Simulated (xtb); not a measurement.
xtb input (GFN1-xTB):

```bash
xtb mol.xyz --gfn 1 --sp --chrg 1 --uhf 0
```
mol.xyz:
```
4

Si    -1.75970509     0.01797307    -0.00365181
I      0.55884607    -0.00570788     0.00115974
H     -2.47847676     1.29880875    -0.00643869
H     -2.50449345    -1.24791426    -0.00390218
```

End of the output:

```
         :::::::::::::::::::::::::::::::::::::::::::::::::::::
         ::                     SUMMARY                     ::
         :::::::::::::::::::::::::::::::::::::::::::::::::::::
         :: total energy              -6.437672733009 Eh    ::
         :: gradient norm              0.060972655035 Eh/a0 ::
         :: HOMO-LUMO gap              4.931034888459 eV    ::
         ::.................................................::
         :: SCC energy                -6.487414238913 Eh    ::
         :: -> electrostatic           0.109956695228 Eh    ::
         :: repulsion energy           0.050860187950 Eh    ::
         :: dispersion energy         -0.001118682046 Eh    ::
         :: halogen bond corr.         0.000000000000 Eh    ::
         :: add. restraining           0.000000000000 Eh    ::
         :: total charge               1.000000000000 e     ::
         :::::::::::::::::::::::::::::::::::::::::::::::::::::

           -------------------------------------------------
          |                Property Printout                |
           -------------------------------------------------

    * Orbital Energies and Occupations

         #    Occupation            Energy/Eh            Energy/eV
      -------------------------------------------------------------
         1        2.0000           -1.1353000             -30.8931
         2        2.0000           -0.8689054             -23.6441
         3        2.0000           -0.7034862             -19.1428
         4        2.0000           -0.7020315             -19.1032
         5        2.0000           -0.6953976             -18.9227
         6        2.0000           -0.6875880             -18.7102 (HOMO)
         7                         -0.5063758             -13.7792 (LUMO)
         8                         -0.4898444             -13.3293
         9                         -0.4304825             -11.7140
        10                         -0.3900810             -10.6146
        11                         -0.3888765             -10.5819
        12                         -0.3465571              -9.4303
        13                         -0.3107546              -8.4561
        14                         -0.2953710              -8.0375
        15                         -0.2915462              -7.9334
        16                         -0.2745488              -7.4709
        17                         -0.2328482              -6.3361
       ...                                ...                  ...
Note: The following floating-point exceptions are signalling: IEEE_DENORMAL
normal termination of xtb
        22                          1.2245865              33.3227
      -------------------------------------------------------------
                  HL-Gap            0.1812122 Eh            4.9310 eV
             Fermi-level           -0.5969819 Eh          -16.2447 eV

  Mulliken/CM5 charges         n(s)   n(p)   n(d)
     1Si    0.62263  0.36778   1.439  1.319  0.619
     2I     0.26174  0.35002   1.971  4.784 -0.016
     3H     0.05781  0.14110   0.942  0.000  0.000
     4H     0.05781  0.14110   0.942  0.000  0.000

Wiberg/Mayer (AO) data.
largest (>0.10) Wiberg bond orders for each atom

 ---------------------------------------------------------------------------
     #   Z sym  total        # sym  WBO       # sym  WBO       # sym  WBO
 ---------------------------------------------------------------------------
     1  14 Si   3.528 --     2 I    1.775     4 H    0.876     3 H    0.876
     2  53 I    1.894 --     1 Si   1.775
     3   1 H    0.991 --     1 Si   0.876
     4   1 H    0.991 --     1 Si   0.876
 ---------------------------------------------------------------------------

Topologies differ in total number of bonds
Writing topology from bond orders to xtbtopo.mol

 dipole moment from electron density (au)
     X       Y       Z
  -2.7663   0.0283  -0.0057  total (Debye):    7.032

           -------------------------------------------------
          | TOTAL ENERGY               -6.437672733009 Eh   |
          | GRADIENT NORM               0.060972655035 Eh/α |
          | HOMO-LUMO GAP               4.931034888459 eV   |
           -------------------------------------------------

------------------------------------------------------------------------
------------------------------------------------------------------------
 total:
 SCF:
```
